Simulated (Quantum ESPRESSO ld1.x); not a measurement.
Values are calculated unless marked as measured or tabulated.
How relativity changes the ionisation of the plutonium ion Pu+ ([Rn] 5f6 7s1) to Pu2+ ([Rn] 5f6). Spin-unpolarised spherical Kohn-Sham, PBEsol, point nucleus, ld1.x of Quantum ESPRESSO 7.5. A level marked "c x" has the speed of light scaled by that factor and shares open shells by 2j + 1; other Dirac levels either fill j = l - 1/2 first or share by 2j + 1.

level,E(Pu+) (hartree),E(Pu2+) (hartree),IE (eV),HOMO,<r> HOMO (bohr)
non-rel.,-27007.381,-27007.020,9.815,7s,4.364
scalar-rel.,-29563.701,-29563.273,11.649,5f,1.411
"Dirac, 2j+1 shares",-29684.59,-29684.16,11.664,5f7/2,1.446
"Dirac, low j first",-29684.71,-29684.29,11.614,5f5/2,1.403
"Dirac, c x 1.25",-28538.98,-28538.58,10.776,7s1/2,4.009
"Dirac, c x 2",-27548.46,-27548.08,10.127,7s1/2,4.238

NIST Atomic Spectra Database: 11.5 eV (semi-empirical). The relativistic part of the total energy of Pu+ is -2677 hartree (Dirac, low j first), 9.9 % of the non-relativistic value. Spin polarisation and multiplet splitting of open shells are left out at every level.

Beside tabulated values, note that relativity, absent from the non-relativistic runs, is large for the heavy elements, and spin-unpolarised runs miss the spin-polarisation part of the exchange energy of open shells, and scalar-relativistic runs lack spin-orbit coupling.

Run times: 12 timed runs behind this took 0.67 to 1.1 s of wall time each (median 0.94 s), on one thread of Intel Xeon at 2.6 GHz. The hosts were shared, so the times are rough.
